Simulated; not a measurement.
F2HOSi2−: structure from calculated spectroscopic constants

These gas-phase data were calculated for one isomer of F2HOSi2− at PBE0-D3(BJ)/def2-SVPD (harmonic, unscaled wavenumbers; equilibrium rotational constants with average atomic masses):

| Quantity | Value |
| --- | --- |
| rotational constants | 5.891, 2.29, 1.95 GHz |
| all wavenumbers above 1500 cm⁻¹ | 1885 |

Candidates:

(1) `F[Si-]1O[Si@@H]1F`, a singlet
(2) `F[Si]1(F)O[SiH-]1`, a singlet

Task: Assign the data to one candidate and say why. Where the bands don't settle it, estimate the moments of inertia from typical bond lengths.

Result: Candidate (2). The rotational constants decide: (1) would give 9.504, 1.723, 1.658 GHz.

The same quantities for all candidates:

|  | rotational constants (GHz) | wavenumbers above 1500 cm⁻¹ | E above the lowest, PBE0-D3(BJ)/def2-SVPD (kcal/mol) |
| --- | --- | --- | --- |
| (1) | 9.504, 1.723, 1.658 | 2082 | 0.0 |
| (2) | 5.891, 2.29, 1.95 | 1885 | 3.2 |

Programs: an electronic-structure code.

Run times: 4 timed runs behind this (inputs of 6 atoms) took 15 to 46 s of wall time each, on 2 threads of Intel Xeon 6975P-C (Granite Rapids). The hosts were shared with other jobs. The program was a development build.
